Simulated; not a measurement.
Reactions of C₂H₉NOSi (`CN([SiH3])CO`).

Computed with an electronic-structure code on PBE0-D4/def2-TZVP structures; ΔE is electronic, products minus reactants. CCSD(T)/CBS is the MP2 limit (def2-TZVPP, def2-QZVPP) plus CCSD(T) − MP2 in def2-TZVPP, frozen cores. This one scheme is used for every species, atoms too. For atomizations the MP2-based limit and the directly extrapolated one differ by several kJ/mol either way, and by 10 to 25 for some Ge, Se and Sn compounds, so smaller differences from it don't rank the levels. No spin–orbit coupling; open shells (•) take unrestricted orbitals. Spin–orbit coupling would lower the free atoms: a little for C, O, Si. def2 core potentials past Kr. For In outer-core shells are correlated without core-valence functions, so the limit isn't a true one: a few kJ/mol of doubt a bond, and 10 to 20 or more in all where bonds break to atoms. One conformer a species, not always the lowest.

Problem. Order these by ΔE at CCSD(T)/CBS, lowest first. (An estimate is asked.)
A. `CN([SiH3])CO` → 2 C• + 9 H• + N• + O• + Si•
B. `CN([SiH3])CO` + `OB(F)F` → `COB(F)F` + `OCN[SiH3]`
C. `CN([SiH3])CO` + `[SiH3]CS` → `[SiH3]CS[SiH3]` + `CNCO`
D. `CN([SiH3])CO` + `[OH][In]([OH])[SH]` → `[OH][In]([SH])[O][SiH3]` + `CNCO`
E. `CN([SiH3])CO` → `CNCO` + `[SiH2]`

Solution. D (-58.9 kJ/mol), C (-6.1 kJ/mol), B (+25.2 kJ/mol), E (+283.1 kJ/mol), A (+5004.8 kJ/mol).

Largest T1 diagnostic: 0.016, for `[OH][In]([OH])[SH]`.

Wall-clock times of runs on species here (3 to 14 atoms): PBE0-D4/def2-TZVPP single point (10 runs), 0.25 to 3.6 s each; PBE0-D4/def2-TZVP vibrational analysis (10 runs), 0.9 s to 2.7 min each. They ran on 2 to 4 threads of various AMD EPYC, Arm Neoverse and Intel Xeon processors (where recorded). Some hosts were shared, so the times are rough. The program was a development build.
